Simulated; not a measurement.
Results of a calculation; reference values are marked as such.
Species: Fm52+. Configuration: [Kr] 4d10 4f2 (the NIST ground configuration). Level of theory: scalar-relativistic Kohn-Sham, PBE, spin-unpolarised, spherical densities, finite nucleus; Fermi nuclear charge, rms radius 5.89 fm (estimated from 0.836 A^(1/3) + 0.57 fm) (a radial shooting solver on a logarithmic mesh with Libxc functionals).

Local quantities along the radius. ELF = 1/(1 + alpha^2) is the electron localisation function; alpha = (tau - tau_W)/tau_unif compares the Pauli kinetic energy density with that of the uniform gas; s = |grad rho|/(2 (3 pi^2)^(1/3) rho^(4/3)) is the reduced gradient. tau is taken from the large components.

r (bohr)     ELF    alpha       s
0.0008358  1.000  0.01784   1.032
0.0009499  1.000  0.01914  0.9716
0.00108    1.000  0.02065  0.9174
0.001227   1.000  0.02244  0.8696
0.001384   0.999  0.02443  0.8304
0.001572   0.999  0.02697  0.7941
0.001787   0.999  0.03006  0.7633
0.002031   0.999  0.03386  0.7377
0.002309   0.999  0.03859  0.7171
0.002624   0.998  0.04456  0.7015
0.002982   0.997  0.05220  0.6907
0.003389   0.996  0.06215  0.6845
0.003852   0.994  0.07532  0.6831
0.004378   0.991  0.09305  0.6863
0.004976   0.986   0.1174  0.6939
0.005656   0.978   0.1514  0.7057
0.006428   0.962   0.1997  0.7208
0.007306   0.932   0.2692  0.7377
0.008303   0.880   0.3694  0.7534
0.009437   0.792   0.5122  0.7627
0.01064    0.675   0.6935  0.7585
0.01209    0.534   0.9337  0.7302
0.01374    0.416    1.186  0.6685
0.01562    0.348    1.369  0.5732
0.01775    0.339    1.397  0.4612
0.02018    0.387    1.259  0.3622
0.02293    0.483    1.034  0.3004
0.02607    0.597   0.8212  0.2821
0.02963    0.690   0.6703  0.2991
0.03367    0.740   0.5931  0.3392
0.03827    0.741   0.5908  0.3910
0.04349    0.688   0.6728  0.4417
0.04943    0.577   0.8555  0.4722
0.05618    0.444    1.120  0.4552
0.06386    0.362    1.326  0.3759
0.07258    0.379    1.280  0.2722
0.08183    0.480    1.042  0.2162
0.093      0.619   0.7852  0.2281
0.1057     0.711   0.6373  0.2975
0.1201     0.724   0.6177  0.4010
0.1365     0.630   0.7671  0.5132
0.1552     0.415    1.188  0.5707
0.1764     0.252    1.723  0.4624
0.2005     0.286    1.580  0.2479
0.2278     0.505   0.9894  0.1750
0.259      0.709   0.6410  0.2578
0.2943     0.783   0.5266  0.4162
0.3345     0.770   0.5458  0.6360
0.3802     0.679   0.6869  0.9574
0.4321     0.485    1.030   1.473
0.4911     0.229    1.836   2.373
0.5582     0.061    3.923   4.088
0.6293     0.011    9.568   7.338
0.7153     0.001    30.60   15.04
0.8129     0.000    124.7   34.45
0.9239     0.000    666.9   89.58

On this mesh the ELF has minima near r = 0.018, 0.064, 0.18 bohr, which separate the shells, and maxima near 0.038 (0.74), 0.12 (0.72), 0.29 (0.78).

The run behind this needed 0.11 s of wall time on one thread of Arm Neoverse V2. The host was shared with other jobs.
